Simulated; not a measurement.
`C#[C][GeH2][SiH3]`. The species carries charge 0 and has multiplicity 1. The structure was optimised at the PBE0-D4/def2-TZVP level.

```xyz
10

C    -0.911   -1.048   -2.393
C    -0.635   -0.233   -1.549
Ge   -0.173    0.995   -0.172
Si    0.727   -0.234    1.657
H    -1.158   -1.761   -3.146
H    -1.445    1.760    0.225
H     0.847    1.990   -0.749
H     1.932   -0.979    1.213
H    -0.289   -1.191    2.164
H     1.105    0.702    2.749
```

(1) What is the dipole moment at ωB97M-V/def2-TZVPP? (An estimate is asked.)

(2) And with PBE, r2SCAN, B3LYP? (Estimate.)

(3) Give the Mulliken charges with ωB97M-V, r2SCAN, PBE in def2-TZVPP. (An estimate is asked.)

## Answers

(1) Computed: 0.33 D, with components (0.13, -0.15, 0.26) D in this frame, pointing from negative to positive charge.

(2) Computed: PBE 0.31 D, r2SCAN 0.33 D, B3LYP 0.34 D.

(3) Computed: 
```
atom  ωB97M-V  r2SCAN    PBE
  C1    -0.22   -0.23  -0.16
  C2    -0.19   -0.14  -0.18
 Ge3     0.08    0.16   0.16
 Si4     0.06    0.15   0.07
  H5     0.22    0.21   0.20
  H6     0.04    0.00   0.00
  H7     0.04    0.00   0.00
  H8    -0.01   -0.05  -0.03
  H9    -0.01   -0.05  -0.03
 H10    -0.01   -0.06  -0.04
```

B3LYP here is the variant with VWN-RPA as its local correlation; programs differ in this.

Wall-clock times of runs on this molecule (10 atoms): PBE0-D4/def2-TZVPP single point, 2.9 s; wB97M-V/def2-TZVPP single point, 11 s; PBE0-D4/def2-TZVP relaxation, 17 s. They ran on 4 threads of Arm Neoverse V1. The hosts were shared with other jobs. The program was a development build.
